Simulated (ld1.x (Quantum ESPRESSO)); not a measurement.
**Pseudopotential generation for Mn (Z = 25): PAW, PBE, fully relativistic.**

Input for ld1.x (Quantum ESPRESSO) 7.5:

```
&input
   title='Mn', zed=25., rel=2, dft='PBE', iswitch=3,
   config='[Ar] 3d5 4s2 4p0', rel_dist='average',
   nld=5, rlderiv=2.05, eminld=-8.0, emaxld=5.0, deld=0.04
 /
 &inputp
   pseudotype=3, lpaw=.true., tm=.true., lloc=-1, rcloc=1.85,
   nlcc=.true., new_core_ps=.true.,
   which_augfun='PSQ', rmatch_augfun_nc=.true.,
   file_pseudopw='Mn.UPF', file_wfcaegen='ae.wfc', file_wfcncgen='nc.wfc', file_beta='beta', file_chi='chi', file_wfcusgen='us.wfc'
 /
6
3S  1  0   2.00   0.00  1.15  1.40  0.0
4S  2  0   2.00   0.00  1.15  1.40  0.0
3P  2  1   6.00   0.00  1.50  1.90  0.0
4P  3  1   0.00   0.00  1.50  1.90  0.0
3D  3  2   5.00   0.00  1.10  1.50  0.0
3D  3  2   0.00   4.50  1.10  1.50  0.0
 &test
   configts(1)='3s2 3p6 3d5 4s2 4p0'
 /
```

Command:

```bash
ld1.x < Mn.in > Mn.out
```

Output (shortened: banner, matrices, multipoles, cross overlaps and the repeated all-electron block are left out):

```
Program LD1 v.7.5
     --------------------------- All-electron run ----------------------------

     Mn
     dirac relativistic calculation

     atomic number is 25.00
     dft =PBE   lsd =0 sic =0 latt =0  beta=0.20 tr2=1.0E-14
     Exchange-correlation= PBE
                           (   1   4   3   4   0   0   0)
     mesh =1187 r(mesh) = 100.09544 a.u. xmin = -7.00 dx = 0.01250
     1 Ry =  13.60569312 eV, c = 137.03599908

     n l j   nl                  e(Ry)          e(Ha)          e(eV)
     Spin orbit split results
     1 0 0.5 1S 1( 2.00)      -472.4669      -236.2334     -6428.2392
     2 0 0.5 2S 1( 2.00)       -54.6644       -27.3322      -743.7468
     2 1 0.5 2P 1( 2.00)       -46.8165       -23.4083      -636.9713
     2 1 1.5 2P 1( 4.00)       -46.0499       -23.0250      -626.5414
     3 0 0.5 3S 1( 2.00)        -6.3107        -3.1553       -85.8609
     3 1 0.5 3P 1( 2.00)        -4.0742        -2.0371       -55.4317
     3 1 1.5 3P 1( 4.00)        -3.9808        -1.9904       -54.1614
     3 2 1.5 3D 1( 2.00)        -0.5029        -0.2514        -6.8423
     3 2 2.5 3D 1( 3.00)        -0.4942        -0.2471        -6.7243
     4 0 0.5 4S 1( 2.00)        -0.3753        -0.1877        -5.1064
     4 1 0.5 4P 1( 0.00)        -0.1027        -0.0513        -1.3968
     4 1 1.5 4P 1( 0.00)        -0.0998        -0.0499        -1.3575
     Averaged results
     1 0     1S 1( 2.00)      -472.4669      -236.2334     -6428.2392
     2 0     2S 1( 2.00)       -54.6644       -27.3322      -743.7468
     2 1     2P 1( 6.00)       -46.3055       -23.1527      -630.0180
     3 0     3S 1( 2.00)        -6.3107        -3.1553       -85.8609
     3 1     3P 1( 6.00)        -4.0119        -2.0060       -54.5848
     3 2     3D 1( 5.00)        -0.4977        -0.2488        -6.7715
     4 0     4S 1( 2.00)        -0.3753        -0.1877        -5.1064
     4 1     4P 1( 0.00)        -0.1007        -0.0504        -1.3706

     final scf error:  1.3E-15 reached in  30 iterations

     Etot =   -2316.634342 Ry,   -1158.317171 Ha,  -31519.415932 eV

     Ekin =    2346.319958 Ry,    1173.159979 Ha,   31923.309322 eV
     Encl =   -5534.502540 Ry,   -2767.251270 Ha,  -75300.743143 eV
     Eh   =     975.459179 Ry,     487.729589 Ha,   13271.798238 eV
     Exc  =    -103.910939 Ry,     -51.955470 Ha,   -1413.780349 eV

     normalization and overlap integrals

     s(1S/1S) =  1.000000  <r> =   0.0609  <r2> =    0.0050  r(max) =   0.0400
     s(2S/2S) =  1.000000  <r> =   0.2792  <r2> =    0.0922  r(max) =   0.2331
     s(2P/2P) =  1.000000  <r> =   0.2451  <r2> =    0.0740  r(max) =   0.1861
     s(2P/2P) =  1.000000  <r> =   0.2480  <r2> =    0.0756  r(max) =   0.1885
     s(3S/3S) =  1.000000  <r> =   0.8514  <r2> =    0.8370  r(max) =   0.7361
     s(3P/3P) =  1.000000  <r> =   0.8981  <r2> =    0.9519  r(max) =   0.7454
     s(3P/3P) =  1.000000  <r> =   0.9072  <r2> =    0.9713  r(max) =   0.7547
     s(3D/3D) =  1.000000  <r> =   1.2193  <r2> =    2.0143  r(max) =   0.7642
     s(3D/3D) =  1.000000  <r> =   1.2261  <r2> =    2.0387  r(max) =   0.7642
     s(4S/4S) =  1.000000  <r> =   3.0942  <r2> =   11.1387  r(max) =   2.5058
     s(4P/4P) =  1.000000  <r> =   4.5013  <r2> =   24.3436  r(max) =   3.3825
     s(4P/4P) =  1.000000  <r> =   4.5528  <r2> =   24.9012  r(max) =   3.4251

     ------------------------ End of All-electron run ------------------------

     --------------------- Generating PAW atomic setup --------------------

      Generating local potential from pseudized AE potential:
      Matching radius rcloc =   1.8500

      Local pseudo, rcloc= 1.833 Estimated cut-off energy=     7.35 Ry

      Computing core charge for nlcc:

       r > 0.42 : true rho core
      Core charge pseudized with two Bessel functions
      Integrated core pseudo-charge :   6.88

     Fully relativistic calculation: |psi|^2

     Wfc 3S LC norm =  0.99968506 SC norm =  0.00031486 missing  0.00000008
     Speed at rcutus      0.867 a.u.,  v/c =  0.006326,  (v/c)^2 = -0.00004002

     Wfc 4S LC norm =  0.99997165 SC norm =  0.00002526 missing  0.00000308
     Speed at rcutus      0.494 a.u.,  v/c =  0.003603,  (v/c)^2 =  0.00001299

     Wfc 3P LC norm =  0.99972312 SC norm =  0.00027679 missing  0.00000009
     Speed at rcutus      0.389 a.u.,  v/c =  0.002840,  (v/c)^2 = -0.00000807

     Wfc 3P LC norm =  0.99972750 SC norm =  0.00027220 missing  0.00000030
     Speed at rcutus      0.393 a.u.,  v/c =  0.002866,  (v/c)^2 = -0.00000822

     Wfc 4P LC norm =  0.99998670 SC norm =  0.00001229 missing  0.00000101
     Speed at rcutus      0.376 a.u.,  v/c =  0.002743,  (v/c)^2 =  0.00000752

     Wfc 4P LC norm =  0.99998700 SC norm =  0.00000920 missing  0.00000380
     Speed at rcutus      0.366 a.u.,  v/c =  0.002671,  (v/c)^2 =  0.00000713

     Wfc 3D LC norm =  0.99983517 SC norm =  0.00016482 missing  0.00000002
     Speed at rcutus      0.945 a.u.,  v/c =  0.006896,  (v/c)^2 =  0.00004755

     Wfc 3D LC norm =  0.99983639 SC norm =  0.00016044 missing  0.00000316
     Speed at rcutus      0.949 a.u.,  v/c =  0.006922,  (v/c)^2 =  0.00004791
      Wfc-us  3S rcutus= 1.393  Estimated cut-off energy=    27.84 Ry
      Wfc-us  4S rcutus= 1.393  Estimated cut-off energy=    56.65 Ry
      Wfc-us  3P rcutus= 1.880  Estimated cut-off energy=    24.74 Ry
      Wfc-us  3P rcutus= 1.880  Estimated cut-off energy=    24.70 Ry
      Wfc-us  4P rcutus= 1.880  Estimated cut-off energy=    46.93 Ry
      Wfc-us  4P rcutus= 1.880  Estimated cut-off energy=    46.86 Ry
      Wfc-us  3D rcutus= 1.501  Estimated cut-off energy=    51.24 Ry
      Wfc-us  3D rcutus= 1.501  Estimated cut-off energy=    51.22 Ry
      Wfc-us  3D rcutus= 1.501  Estimated cut-off energy=    44.55 Ry
      Wfc-us  3D rcutus= 1.501  Estimated cut-off energy=    44.50 Ry

     Required augmentation: PSQ   radius:    1.900000

     Q pseudized with Bessel functions
     Expected ecutrho=     431.5350 due to l1=  2   l2=  2

     Estimated PAW energy = -285.882929 Ryd

     ------------------- End of pseudopotential generation -------------------

     Computing logarithmic derivative in   2.03887
     Computing logarithmic derivative in   2.03887
     Computing the partial wave expansion
     R is outside the sphere for l=    0 j= 0.50
     R is outside the sphere for l=    0 j= 0.50
     R is outside the sphere for l=    1 j= 0.50
     R is outside the sphere for l=    1 j= 0.50
     R is outside the sphere for l=    1 j= 1.50
     R is outside the sphere for l=    1 j= 1.50
     R is outside the sphere for l=    2 j= 1.50
     R is outside the sphere for l=    2 j= 1.50
     R is outside the sphere for l=    2 j= 2.50
     R is outside the sphere for l=    2 j= 2.50

     ---------------------- Testing the pseudopotential ----------------------

     Mn
     dirac relativistic calculation

     atomic number is 25.00   valence charge is 15.00
     dft = SLA  PW   PBX  PBC   lsd =0 sic =0 latt =0  beta=0.20 tr2=1.0E-14
     mesh =1187 r(mesh) = 100.09544 xmin = -7.00 dx = 0.01250

     n l  j  nl             e AE (Ry)       e PS (Ry)    De AE-PS (Ry)
     1 0 0.5 3S   1( 2.00)       -6.31066       -6.31066        0.00000
     2 1 0.5 3P   1( 2.00)       -4.07416       -4.07416        0.00000
     2 1 1.5 3P   1( 4.00)       -3.98079       -3.98079        0.00000
     3 2 1.5 3D   1( 2.00)       -0.50290       -0.50290        0.00000
     3 2 2.5 3D   1( 3.00)       -0.49423       -0.49423        0.00001
     2 0 0.5 4S   1( 2.00)       -0.37531       -0.37531        0.00000
     3 1 0.5 4P   1( 0.00)       -0.10266       -0.10266       -0.00000
     3 1 1.5 4P   1( 0.00)       -0.09977       -0.09977        0.00000

     eps = 1.3E-15  iter =  4

     Etot =   -2316.634342 Ry,   -1158.317171 Ha,  -31519.415932 eV
     Etotps =  -285.882929 Ry,    -142.941464 Ha,   -3889.635401 eV

     Ekin =     238.276557 Ry,     119.138279 Ha,    3241.917715 eV
     Encl =    -595.359167 Ry,    -297.679584 Ha,   -8100.274125 eV
     Ehrt =     175.110635 Ry,      87.555317 Ha,    2382.501561 eV
     Ecxc =    -103.910954 Ry,     -51.955477 Ha,   -1413.780552 eV
     (Ecc =     -32.720202 Ry,     -16.360101 Ha,    -445.181025 eV)

     ---------------------- End of pseudopotential test ----------------------
```

Generation and configuration tests took about 3.5 s on one core of a shared server CPU.

Transferability test of the new file with ld1.x, input:

```
&input
   title='Mn', zed=25., rel=2, dft='PBE', iswitch=2,
   config='[Ar] 3d5 4s2 4p0', rel_dist='average'
 /
 &test
   file_pseudo='Mn.UPF', nconf=8,
   configts(1)='3s2 3p6 3d5 4s2 4p0',
   configts(2)='3s2 3p6 3d5 4s1 4p0',
   configts(3)='3s2 3p6 3d5 4s0 4p0',
   configts(4)='3s2 3p6 3d4 4s0 4p0',
   configts(5)='3s2 3p6 3d5.5 4s1.5 4p0',
   configts(6)='3s2 3p6 3d4 4s2 4p0',
   configts(7)='3s2 3p6 3d5 4s1 4p1',
   configts(8)='3s2 3p6 3d6 4s0 4p0'
 /
```

```bash
ld1.x < Mn.test.in > Mn.test.out
```

Pseudopotential blocks of its output, shortened (energy terms left out):

```
     ---------------------- Testing the pseudopotential ----------------------

     n l  j  nl             e AE (Ry)       e PS (Ry)    De AE-PS (Ry)
     1 0 0.5 3S   1( 2.00)       -6.31066       -6.31066        0.00000
     2 1 0.5 3P   1( 2.00)       -4.07416       -4.07416        0.00000
     2 1 1.5 3P   1( 4.00)       -3.98079       -3.98079        0.00000
     3 2 1.5 3D   1( 2.00)       -0.50290       -0.50290        0.00000
     3 2 2.5 3D   1( 3.00)       -0.49423       -0.49423        0.00001
     2 0 0.5 4S   1( 2.00)       -0.37531       -0.37531        0.00000
     3 1 0.5 4P   1( 0.00)       -0.10266       -0.10266       -0.00000
     3 1 1.5 4P   1( 0.00)       -0.09977       -0.09977        0.00000

     eps = 1.3E-15  iter =  4

     Etot =   -2316.634342 Ry,   -1158.317171 Ha,  -31519.415932 eV
     Etotps =  -285.882929 Ry,    -142.941464 Ha,   -3889.635401 eV

     ---------------------- End of pseudopotential test ----------------------

          ---------------------- Testing the pseudopotential ----------------------

     n l  j  nl             e AE (Ry)       e PS (Ry)    De AE-PS (Ry)
     1 0 0.5 3S   1( 2.00)       -6.91506       -6.91494       -0.00012
     2 1 0.5 3P   1( 2.00)       -4.67940       -4.67931       -0.00009
     2 1 1.5 3P   1( 4.00)       -4.58620       -4.58612       -0.00008
     3 2 1.5 3D   1( 2.00)       -1.10100       -1.10093       -0.00007
     3 2 2.5 3D   1( 3.00)       -1.09216       -1.09210       -0.00006
     2 0 0.5 4S   1( 1.00)       -0.87291       -0.87295        0.00004
     3 1 0.5 4P   1( 0.00)       -0.53219       -0.53219        0.00001
     3 1 1.5 4P   1( 0.00)       -0.52692       -0.52693        0.00001

     eps = 6.2E-16  iter = 12

     Etot =   -2316.015773 Ry,   -1158.007886 Ha,  -31510.999874 eV
     Etotps =  -285.264341 Ry,    -142.632171 Ha,   -3881.219087 eV
     dEtot_ae =       0.618569 Ry
     dEtot_ps =       0.618588 Ry,   Delta E=      -0.000019 Ry

     ---------------------- End of pseudopotential test ----------------------

          ---------------------- Testing the pseudopotential ----------------------

     n l  j  nl             e AE (Ry)       e PS (Ry)    De AE-PS (Ry)
     1 0 0.5 3S   1( 2.00)       -7.62052       -7.62027       -0.00025
     2 1 0.5 3P   1( 2.00)       -5.38486       -5.38469       -0.00017
     2 1 1.5 3P   1( 4.00)       -5.29174       -5.29159       -0.00015
     3 2 1.5 3D   1( 2.00)       -1.79275       -1.79259       -0.00015
     3 2 2.5 3D   1( 3.00)       -1.78368       -1.78353       -0.00015
     2 0 0.5 4S   1( 0.00)       -1.42849       -1.42864        0.00015
     3 1 0.5 4P   1( 0.00)       -1.02628       -1.02635        0.00006
     3 1 1.5 4P   1( 0.00)       -1.01851       -1.01858        0.00008

     eps = 2.4E-15  iter =  9

     Etot =   -2314.869273 Ry,   -1157.434636 Ha,  -31495.400945 eV
     Etotps =  -284.117747 Ry,    -142.058874 Ha,   -3865.618881 eV
     dEtot_ae =       1.765069 Ry
     dEtot_ps =       1.765182 Ry,   Delta E=      -0.000113 Ry

     ---------------------- End of pseudopotential test ----------------------

          ---------------------- Testing the pseudopotential ----------------------

     n l  j  nl             e AE (Ry)       e PS (Ry)    De AE-PS (Ry)
     1 0 0.5 3S   1( 2.00)       -8.95285       -8.95445        0.00160
     2 1 0.5 3P   1( 2.00)       -6.69964       -6.70115        0.00151
     2 1 1.5 3P   1( 4.00)       -6.60357       -6.60505        0.00148
     3 2 1.5 3D   1( 1.60)       -3.03450       -3.03570        0.00120
     3 2 2.5 3D   1( 2.40)       -3.02412       -3.02532        0.00120
     2 0 0.5 4S   1( 0.00)       -2.21704       -2.21717        0.00013
     3 1 0.5 4P   1( 0.00)       -1.72892       -1.73150        0.00258
     3 1 1.5 4P   1( 0.00)       -1.71727       -1.71987        0.00260

     eps = 3.3E-16  iter = 12

     Etot =   -2312.479183 Ry,   -1156.239591 Ha,  -31462.882114 eV
     Etotps =  -281.727306 Ry,    -140.863653 Ha,   -3833.095274 eV
     dEtot_ae =       4.155159 Ry
     dEtot_ps =       4.155623 Ry,   Delta E=      -0.000464 Ry

     ---------------------- End of pseudopotential test ----------------------

          ---------------------- Testing the pseudopotential ----------------------

     n l  j  nl             e AE (Ry)       e PS (Ry)    De AE-PS (Ry)
     1 0 0.5 3S   1( 2.00)       -6.13894       -6.13865       -0.00029
     2 1 0.5 3P   1( 2.00)       -3.90774       -3.90748       -0.00026
     2 1 1.5 3P   1( 4.00)       -3.81522       -3.81496       -0.00026
     3 2 1.5 3D   1( 2.20)       -0.36443       -0.36425       -0.00019
     3 2 2.5 3D   1( 3.30)       -0.35629       -0.35611       -0.00018
     2 0 0.5 4S   1( 1.50)       -0.33677       -0.33682        0.00005
     3 1 0.5 4P   1( 0.00)       -0.08448       -0.08449        0.00002
     3 1 1.5 4P   1( 0.00)       -0.08208       -0.08211        0.00002

     eps = 7.1E-15  iter = 13

     Etot =   -2316.669757 Ry,   -1158.334879 Ha,  -31519.897787 eV
     Etotps =  -285.918285 Ry,    -142.959142 Ha,   -3890.116437 eV
     dEtot_ae =      -0.035416 Ry
     dEtot_ps =      -0.035356 Ry,   Delta E=      -0.000060 Ry

     ---------------------- End of pseudopotential test ----------------------
```

The test run then stopped with an error in new_paw_hamiltonian: “negative rho”.
